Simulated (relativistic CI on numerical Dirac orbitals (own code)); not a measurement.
Energy levels of Mc59+

Calculated at this level of theory: Dirac-Coulomb-Breit CI, separate exchange-only KLI orbitals for each configuration, model QED, unscaled Slater integrals (own radial code, finite nucleus).

Configuration list (outside the closed core [Ar] 3d10): 4s²4p⁶4d¹⁰4f¹⁰, 4s²4p⁶4d⁹4f¹¹, 4s²4p⁶4d⁸4f¹², 4s²4p⁶4d¹⁰4f⁹5s, 4s²4p⁵4d¹⁰4f¹¹, 4s²4p⁶4d¹⁰4f⁸5s², 4s²4p⁴4d¹⁰4f¹², 4s4p⁶4d¹⁰4f¹¹, 4s²4p⁵4d⁹4f¹², 4p⁶4d¹⁰4f¹², 4s4p⁶4d⁹4f¹². Levels of other configurations are missing.

The lowest level is 4s²4p⁶4d¹⁰4f¹⁰ ⁵I8, with 46 % of that term; Hund's rules for 4s²4p⁶4d¹⁰4f¹⁰ give ⁵I with J = 8, in agreement.

```csv
No.,Configuration,Term,J,E (cm⁻¹),%,Next component (%),Lifetime (s)
1,4s²4p⁶4d¹⁰4f¹⁰,⁵I,8,0,46,41 ³K,
2,4s²4p⁶4d¹⁰4f¹⁰,³G,5,70095,47,16 ³H,
3,4s²4p⁶4d¹⁰4f¹⁰,³D,2,79633,29,23 ¹D,
4,4s²4p⁶4d¹⁰4f¹⁰,³H,6,123696,48,24 ⁵G,2.93e-02
5,4s²4p⁶4d¹⁰4f¹⁰,³F,4,140037,49,15 ³G,7.01e-01
6,4s²4p⁶4d¹⁰4f¹⁰,³F,4,147218,38,25 ¹G,9.04e-02
7,4s²4p⁶4d¹⁰4f¹⁰,¹D,2,208203,28,24 ³P,9.01e-03
8,4s²4p⁶4d¹⁰4f¹⁰,³P,0,319039,55,28 ¹S,1.42e-01
9,4s²4p⁶4d¹⁰4f¹⁰,⁵I,7,353805,70,26 ³K,6.74e-07
10,4s²4p⁶4d¹⁰4f¹⁰,⁵I,8,388169,41,24 ¹L,1.13e-06
11,4s²4p⁶4d¹⁰4f¹⁰,⁵F,5,420984,37,24 ³H,1.01e-06
12,4s²4p⁶4d¹⁰4f¹⁰,³G,4,422563,39,25 ⁵F,7.83e-07
13,4s²4p⁶4d¹⁰4f¹⁰,³H,6,429729,37,36 ⁵G,2.18e-06
14,4s²4p⁶4d¹⁰4f¹⁰,³L,9,433181,78,22 ³M,8.57e-06
15,4s²4p⁶4d¹⁰4f¹⁰,⁵F,3,436291,37,32 ³D,1.30e-06
16,4s²4p⁶4d¹⁰4f¹⁰,³D,1,436321,54,24 ⁵F,9.85e-07
17,4s²4p⁶4d¹⁰4f¹⁰,⁵S,2,438806,36,29 ³F,1.17e-06
18,4s²4p⁶4d¹⁰4f¹⁰,³I,7,462440,52,18 ¹K,7.25e-06
19,4s²4p⁶4d¹⁰4f¹⁰,⁵G,5,464078,47,21 ⁵F,1.02e-06
20,4s²4p⁶4d¹⁰4f¹⁰,³M,10,468111,80,20 ¹N,5.34e-03
21,4s²4p⁶4d¹⁰4f¹⁰,⁵D,4,477444,29,25 ¹G,1.76e-06
22,4s²4p⁶4d¹⁰4f¹⁰,³F,3,478631,45,26 ⁵G,9.13e-07
23,4s²4p⁶4d¹⁰4f¹⁰,¹I,6,495550,34,31 ³H,6.38e-06
24,4s²4p⁶4d¹⁰4f¹⁰,³G,5,501942,33,26 ³H,2.84e-06
25,4s²4p⁶4d¹⁰4f¹⁰,³H,6,514157,27,23 ³I,2.08e-06
26,4s²4p⁶4d¹⁰4f¹⁰,³H,4,514592,34,30 ¹G,2.54e-06
27,4s²4p⁶4d¹⁰4f¹⁰,⁵D,3,515188,41,36 ³F,1.11e-06
28,4s²4p⁶4d¹⁰4f¹⁰,¹D,2,516004,37,20 ³F,8.37e-06
29,4s²4p⁶4d¹⁰4f¹⁰,³K,8,530233,42,40 ¹L,1.58e-04
30,4s²4p⁶4d¹⁰4f¹⁰,³I,7,553022,35,33 ³K,9.66e-06
```

Energies count from the lowest computed level; lifetimes are radiative, by E1, M1, E2, M2 decay to levels of this space only; some are left blank where a channel outside the calculation adds to the decay or the decay crosses a small, uncertain gap.

The mean weight of the leading LS term, summed over parents, in these 30 levels is 43 %, and that of the leading jj configuration (from the same eigenvectors) 98 %, so jj coupling describes them better and the LS labels are nominal.

At this charge energies of transitions that change n are usually good to better than 1 %, and those within a shell (Δn = 0) to a few per cent.

LS names give the leading component of a level, which can be under half, so a name can repeat, a term be missing and a line seem to break the LS rules.

The run behind this took 2 s of wall time on one thread (processor not recorded).
